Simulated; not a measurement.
Values are calculated unless marked as measured or tabulated.
Pa70+, configuration [Ar] 3d3. Code: a radial shooting solver on a logarithmic mesh with Libxc functionals. Model: scalar-relativistic Kohn-Sham, LB94 model potential, spin-polarised, spherical densities, finite nucleus; open shells are filled with parallel spins first (spin-orbit coupling, left out, can overturn this in heavy ions); Fermi nuclear charge, rms radius 5.6995 fm.

Unscreened Slater integrals over Kohn-Sham orbitals (hartree). They are taken over the spin-up orbitals.

\begin{tabular}{lr}
integral & value \\ \hline
F0(3d,3d) & 6.9587 \\
F2(3d,3d) & 3.5992 \\
F4(3d,3d) & 2.3289 \\
F0(3d,3p) & 6.4659 \\
F2(3d,3p) & 3.0975 \\
G1(3d,3p) & 3.2879 \\
G3(3d,3p) & 2.2079 \\
F0(3d,3s) & 6.5104 \\
G2(3d,3s) & 2.6703 \\
F0(3d,2p) & 8.7988 \\
F2(3d,2p) & 2.6793 \\
G1(3d,2p) & 2.5376 \\
G3(3d,2p) & 1.4610 \\
F0(3p,3p) & 6.1888 \\
F2(3p,3p) & 3.0799 \\
F0(3p,3s) & 6.2125 \\
G1(3p,3s) & 4.0464 \\
F0(3p,2p) & 8.2158 \\
F2(3p,2p) & 2.1036 \\
G0(3p,2p) & 0.85207 \\
G2(3p,2p) & 0.94001 \\
F0(3s,3s) & 6.2511 \\
F0(3s,2p) & 8.1629 \\
G1(3s,2p) & 0.85927 \\
F0(2p,2p) & 16.999 \\
F2(2p,2p) & 7.9866 \\
\end{tabular}

Derived for the open shells (J is the average intra-shell exchange parameter used in DFT+U). 3d: Racah B = F2/49 - 5 F4/441 = 0.04705 hartree, C = 35 F4/441 = 0.1848 hartree, C/B = 3.93, F4/F2 = 0.647, J = (F2 + F4)/14 = 0.4234 hartree.

The run behind this took 0.14 s of wall time on one thread (processor not recorded).
